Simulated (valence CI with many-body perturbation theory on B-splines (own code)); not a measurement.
Level structure of Ds LXXII

Computed by valence CI with perturbative core correlation (CI+MBPT): three valence electrons over a frozen Dirac-Fock core [Kr], radial functions for each j: 9 s, 9 p, 10 d, 8 f, 5 g, 3 h, 1 i, with the one-electron correlation potential Σ1 (screened to all orders), the two-electron term Σ2, the three-electron term Σ3, Breit, model QED; selected single and double excitations, second order for the rest (own B-spline code, finite nucleus).

The last digits are not significant, and no measured levels were compared; by estimate large intervals hold to a few tenths of a per cent, small ones and those within an open d or f shell to about a per cent. The list stops below the first excitations out of the core. Only levels of the ground parity were solved; by the run's estimate the other parity begins above the list, which can be wrong where configurations are misplaced.

Levels 1 to 7 of 7, with energies above the lowest level, (4d3/2^3) J=3/2. "Leading %" is the weight of the configuration and term that name the level; weights of strongly mixed levels are sums over their largest components and can fall short. In the jj column 3d3/2^4 stands for four electrons in 3d with j = 3/2. Lifetimes count E1, E2, E3, M1 and M2 decay at the calculated energies, and are blank where another channel may lead or the interval is too uncertain; long ones can be off by a factor of two.

| No. | Configuration | Term | J | E (eV) | Leading % | Second component | Lifetime | Leading jj |
| --- | --- | --- | --- | --- | --- | --- | --- | --- |
| 1 | 4d³ | ²D | 3/2 | 0.00 | 44 | 37 % 4d³ ⁴F |  | 4d3/2^3 (100 %) |
| 2 | 4d³ | ⁴F | 5/2 | 140.34 | 77 | 20 % 4d³ ²D | 33.3 ns | 4d3/2^2 4d5/2 (100 %) |
| 3 | 4d³ | ⁴P | 3/2 | 143.93 | 38 | 35 % 4d³ ⁴F | 43.1 ns | 4d3/2^2 4d5/2 (100 %) |
| 4 | 4d³ | ²H | 9/2 | 147.23 | 51 | 40 % 4d³ ²G |  | 4d3/2^2 4d5/2 (100 %) |
| 5 | 4d³ | ²G | 7/2 | 147.82 | 51 | 26 % 4d³ ²F | 17.0 μs | 4d3/2^2 4d5/2 (100 %) |
| 6 | 4d³ | ⁴P | 1/2 | 147.84 | 55 | 45 % 4d³ ²P | 117 ns | 4d3/2^2 4d5/2 (100 %) |
| 7 | 4d³ | ²D | 5/2 | 164.68 | 54 | 25 % 4d³ ²F | 586 ns | 4d3/2^2 4d5/2 (100 %) |

The ionisation energy to 4d² ³F2 of the next ion comes out as 5399.1 eV (NIST: 5400 ± 60 eV (theoretical)). All 7 levels together are meant to be complete up to 243.90 eV.

The run behind this needed 55 s on one thread of Arm Neoverse V1. The host was shared, so the time is rough.
